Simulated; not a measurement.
Start from `C[O][Sn]([NH]C(C)C)([O]C)[O]C` and change one atom or group to get `C[O][Sn]([O]C)([O]C)[O]C`.

PBE0-D4/def2-TZVP geometries, multiplicity 1. Each molecule was computed in one conformer, which needn't be the lowest.

Elements past krypton have def2 core potentials.

```json
{"property": "HOMO–LUMO gap (PBE/def2-TZVPP) / eV", "`C[O][Sn]([NH]C(C)C)([O]C)[O]C`": "3.72"}
{"property": "size of the dipole moment (ωB97M-V/def2-TZVPP) / D", "`C[O][Sn]([NH]C(C)C)([O]C)[O]C`": "2.18"}
{"property": "HOMO energy (B3LYP/def2-TZVPP) / eV", "`C[O][Sn]([NH]C(C)C)([O]C)[O]C`": "-6.82"}
{"property": "HOMO energy (ωB97M-V/def2-TZVPP) / eV", "`C[O][Sn]([NH]C(C)C)([O]C)[O]C`": "-9.41"}
{"property": "LUMO energy (PBE/def2-TZVPP) / eV", "`C[O][Sn]([NH]C(C)C)([O]C)[O]C`": "-1.93"}
{"property": "size of the dipole moment (PBE/def2-TZVPP) / D", "`C[O][Sn]([NH]C(C)C)([O]C)[O]C`": "2.11"}
```

(1) What does the change do to each property? (Estimate.)

## Answers

(1) The calculation gave: 
```csv
property,`C[O][Sn]([O]C)([O]C)[O]C`,shift
HOMO–LUMO gap (PBE/def2-TZVPP) / eV,3.99,0.27
size of the dipole moment (ωB97M-V/def2-TZVPP) / D,0.00,-2.18
HOMO energy (B3LYP/def2-TZVPP) / eV,-7.79,-0.97
HOMO energy (ωB97M-V/def2-TZVPP) / eV,-10.46,-1.05
LUMO energy (PBE/def2-TZVPP) / eV,-2.41,-0.48
size of the dipole moment (PBE/def2-TZVPP) / D,0.00,-2.11
```

With PBE0 the HOMO falls by 0.99 eV and the LUMO falls by 0.47 eV, so the gap widens by about 0.52 eV. PBE moves the HOMO by -0.74 eV and ωB97M-V by -1.05 eV.

B3LYP here is the variant with VWN-RPA as its local correlation; programs differ in this.

Positive LUMOs are unbound, so they and the gaps depend on the basis.

Wall times of runs on species here (21 to 28 atoms): PBE0-D4/def2-TZVPP single point (2 runs), 2.2 to 2.4 s each; B97M-V/def2-TZVPP single point (2 runs), 3.1 to 4.6 s each; wB97M-V/def2-TZVPP single point (2 runs), 4.3 to 4.7 s each; PBE0-D4/def2-TZVP relaxation (2 runs), 17 to 19 s each. They ran on one NVIDIA H100 GPU, with 4 to 11 threads of AMD EPYC 7R13 (where recorded). Some hosts and some GPUs were shared, so the times are rough. The program was a development build.
